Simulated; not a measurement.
Reactions of C$_{4}$H$_{9}$Al, SMILES `C=[CH][Al]([CH3])[CH3]`.

Program: an electronic-structure code. Geometries: PBE0-D4/def2-TZVP. ΔE: electronic, gas phase. CBS: MP2 limit from def2 TZ/QZ plus the TZ coupled-cluster correction, frozen cores. This one scheme is used for every species. Functionals use def2-TZVPP. B3LYP here is the variant with VWN-RPA as its local correlation; programs differ in this. For Se outer-core shells are correlated without core-valence functions, which leaves a few kJ/mol of doubt a bond. Scalar relativity is left out up to krypton. One conformer a species, not always the lowest.

```tsv
reaction	B3LYP-D4 (kcal/mol)	ωB97M-V (kcal/mol)
`C=[CH][Al]([CH3])[CH3]` + `NO` → `CON` + `C=[CH][AlH][CH3]`	18.6	19.7
`C=[CH][Al]([CH3])[CH3]` + `CCS` → `C=CSCC` + `[CH3][AlH][CH3]`	7.6	8.7
`C=[CH][Al]([CH3])[CH3]` + `BC` → `B[CH2][Al]([CH3])[CH3]` + `C=C`	-7.6	-8.2
`C=[CH][Al]([CH3])[CH3]` + `O=C/C=C\O` → `[CH3][Al-]1([CH3])[O]C=CC=[O+]1` + `C=C`	-61.0	-60.3
`C=[CH][Al]([CH3])[CH3]` + `C1OC[Se]1` → `CC1OC[Se]1` + `C=[CH][AlH][CH3]`	4.5	4.8
`C=[CH][Al]([CH3])[CH3]` + `C=CCS` → `C=CCSC=C` + `[CH3][AlH][CH3]`	7.1	8.1
```

(1) Give the CCSD(T)/CBS values in the same order. (Estimate.)

Largest T1 diagnostic: 0.018, for `O=C/C=C\O`.

Results:

(1) The program gave: 20.3, 8.8, -8.2, -60.2, 4.3, 8.2 kcal/mol.

Wall times of runs on species here: PBE0-D4/def2-TZVP vibrational analysis (12 runs), 9 s to 2.9 min each. They ran on 2 to 4 threads of various AMD EPYC, Arm Neoverse and Intel Xeon processors (where recorded). Some shared hosts; development build.
